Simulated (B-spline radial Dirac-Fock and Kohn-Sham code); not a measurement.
Magnetic form factor of the 5f shell of Bk

System: the free berkelium atom, 1s2 2s2 2p6 3s2 3p6 3d10 4s2 4p6 4d10 4f14 5s2 5p6 5d10 5f11 6s2 6p6 (an excited configuration).

The run's input, task.json:

```json
{"items": [{
  "Z": 97,
  "q": 0,
  "cfg": [[1, 0, 2], [2, 0, 2], [2, 1, 6], [3, 0, 2], [3, 1, 6], [3, 2, 10], [4, 0, 2], [4, 1, 6], [4, 2, 10], [4, 3, 14], [5, 0, 2], [5, 1, 6], [5, 2, 10], [5, 3, 11], [6, 0, 2], [6, 1, 6]],
  "A": 247,
  "rrms": 5.8153,
  "do": ["scatter"],
  "s": [0.0, 0.05, 0.1, 0.15, 0.2, 0.25, 0.3, 0.35, 0.4, 0.45, 0.5, 0.6, 0.7, 0.8, 0.9, 1.0, 1.1, 1.2, 1.4, 1.6, 1.8, 2.0, 2.5, 3.0, 3.5, 4.0, 5.0, 6.0],
  "pz": [0, 0.1, 0.14, 0.2, 0.28, 0.39, 0.54, 0.76, 1.1, 1.5, 2.1, 3.0, 4.1, 5.8, 8.1, 11.0, 16.0, 22.0, 32.0, 44.0, 62.0],
  "hv_scatter": [1000, 2000, 5000, 8047.8, 10000, 100000, 500000, 1000000]
}]}
```

Command: `python xray_run.py task.json out`

Method: configuration-average Dirac-Fock orbitals. Computed with a radial atomic solver. ⟨j_K⟩ is the integral of the 5f radial density with the spherical Bessel function j_K(4πsr), s = sin θ/λ.

Hund's rules give S = 3/2, L = 6, J = 15/2 for 5f11, so g = 1.200, and the dipole approximation is F = ⟨j0⟩ + C₂⟨j2⟩ with C₂ = (2 − g)/g = 0.667.

```
s (Å⁻¹)     ⟨j0⟩     ⟨j2⟩    ⟨j4⟩    ⟨j6⟩  F (dipole)
      0   1.0000   0.0000  0.0000  0.0000      1.0000
   0.05   0.9301   0.0247  0.0020  0.0003      0.9465
    0.1   0.8068   0.0626  0.0068  0.0019      0.8486
   0.15   0.6669   0.1032  0.0132  0.0035      0.7357
    0.2   0.5272   0.1387  0.0223  0.0055      0.6197
   0.25   0.3992   0.1649  0.0334  0.0083      0.5091
    0.3   0.2888   0.1804  0.0453  0.0121      0.4091
   0.35   0.1983   0.1859  0.0571  0.0165      0.3222
    0.4   0.1272   0.1829  0.0679  0.0215      0.2491
   0.45   0.0737   0.1733  0.0769  0.0267      0.1892
    0.5   0.0353   0.1590  0.0839  0.0320      0.1413
    0.6  -0.0067   0.1232  0.0911  0.0419      0.0755
    0.7  -0.0184   0.0864  0.0900  0.0497      0.0392
    0.8  -0.0148   0.0546  0.0826  0.0546      0.0216
    0.9  -0.0053   0.0303  0.0713  0.0564      0.0149
      1   0.0047   0.0135  0.0583  0.0554      0.0137
    1.1   0.0126   0.0033  0.0454  0.0522      0.0148
    1.2   0.0177  -0.0019  0.0335  0.0473      0.0164
    1.4   0.0202  -0.0029  0.0152  0.0354      0.0182
    1.6   0.0165   0.0012  0.0045  0.0235      0.0173
```

Radial moments of the shell: ⟨r²⟩ = 5.210, ⟨r⁴⟩ = 430.7, ⟨r⁶⟩ = 109000 in powers of bohr.
